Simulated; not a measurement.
Results of a calculation; reference values are marked as such.
Hs4+, configuration [Rn] 5f14 6d2 7d2 (not the ground configuration). Level of theory: scalar-relativistic Kohn-Sham, LDA (Slater exchange, Perdew-Wang correlation), spin-polarised, spherical densities, finite nucleus; open shells are filled with parallel spins first (spin-orbit coupling, left out, can overturn this in heavy ions); Fermi nuclear charge, rms radius 5.97 fm (estimated from 0.836 A^(1/3) + 0.57 fm) (a radial shooting solver on a logarithmic mesh with Libxc functionals).

Normalised radial functions P(r) = r R(r), r in bohr:

r,5f up,5f down,7d down
0.001688,0.0000,0.0000,0.0000
0.002728,0.0000,0.0000,0.0002
0.004408,0.0000,0.0000,0.0005
0.007124,0.0001,0.0001,0.0018
0.0116,0.0008,0.0008,0.0059
0.01875,0.0040,0.0040,0.0177
0.03031,0.0191,0.0191,0.0452
0.04898,0.0787,0.0790,0.0886
0.07979,0.2600,0.2608,0.1000
0.129,0.5745,0.5763,-0.0133
0.2084,0.6491,0.6510,-0.1436
0.3368,-0.1146,-0.1151,0.0375
0.5443,-1.1173,-1.1206,0.2013
0.8866,-1.0566,-1.0575,-0.1699
1.433,-0.4135,-0.4084,-0.3246
2.316,-0.0634,-0.0610,0.2569
3.742,-0.0024,-0.0022,0.6193
6.096,0.0000,0.0000,0.2123
9.852,0.0000,0.0000,0.0093

5f up: eigenvalue -99.232 eV, 1 radial node at r = 0.321 bohr, <r> = 0.796 bohr, 90 % of the charge inside 1.21 bohr. 5f down: eigenvalue -98.833 eV, 1 radial node at r = 0.321 bohr, <r> = 0.793 bohr, 90 % of the charge inside 1.21 bohr. 7d down (empty): eigenvalue -21.825 eV, 4 radial nodes at r = 0.124, 0.318, 0.743, 1.95 bohr, <r> = 3.72 bohr, 90 % of the charge inside 5.24 bohr.

Time and hardware: the calculation behind this took 0.5 s (wall time) on one thread (processor not recorded).
